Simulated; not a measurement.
All-electron atom: the mendelevium ion Md2+ in [Rn] 5f13 (the NIST ground configuration). Method: scalar-relativistic Kohn-Sham, LB94 model potential, spin-polarised, spherical densities, finite nucleus; open shells are filled with parallel spins first (spin-orbit coupling, left out, can overturn this in heavy ions); Fermi nuclear charge, rms radius 5.89 fm (estimated from 0.836 A^(1/3) + 0.57 fm); computed with a radial shooting solver on a logarithmic mesh with Libxc functionals.

Radial electron density D(r) = 4 pi r^2 rho(r):

```
   r/bohr * D(r) (the largest magnitude, 204, reaches the edge; | marks zero)
 0.002474 |                        *
  0.00288 |                           *
 0.003326 |                              *
 0.003841 |                                 *
 0.004471 |                                    *
 0.005164 |                                      *
 0.005964 |                                       *
 0.006887 |                                        *
 0.008018 |                                       *
  0.00926 |                                      *
  0.01069 |                                     *
  0.01245 |                                   *
  0.01438 |                                  *
   0.0166 |                                   *
  0.01933 |                                     *
  0.02232 |                                         *
  0.02578 |                                              *
  0.02978 |                                                   *
  0.03466 |                                                      *
  0.04003 |                                                      *
  0.04623 |                                                   *
  0.05382 |                                              *
  0.06216 |                                           *
  0.07178 |                                            *
  0.08357 |                                                *
  0.09651 |                                                    *
   0.1115 |                                                     *
   0.1287 |                                               *
   0.1499 |                                       *
   0.1731 |                                  *
   0.1999 |                                   *
   0.2327 |                                       *
   0.2687 |                                       *
   0.3103 |                                 *
   0.3613 |                       *
   0.4172 |                *
   0.4819 |              *
   0.5565 |              *
   0.6479 |             *
   0.7482 |           *
   0.8641 |        *
    1.006 |      *
    1.162 |    *
    1.342 |   *
    1.562 |  *
    1.804 | *
    2.083 |*
    2.406 *
    2.801 *
    3.235 *
    3.736 *
    4.349 *
    5.022 *
```

D(r) has 5 maxima, at r = 0.00700, 0.0367, 0.105, 0.252, 0.561 bohr, and minima at 0.0147, 0.0652, 0.182, 0.522 bohr, inside which lie 1.80, 10.74, 30.34, 64.08 electrons.

Timing: the calculation behind this took 0.33 s (wall time) on one thread (processor not recorded).
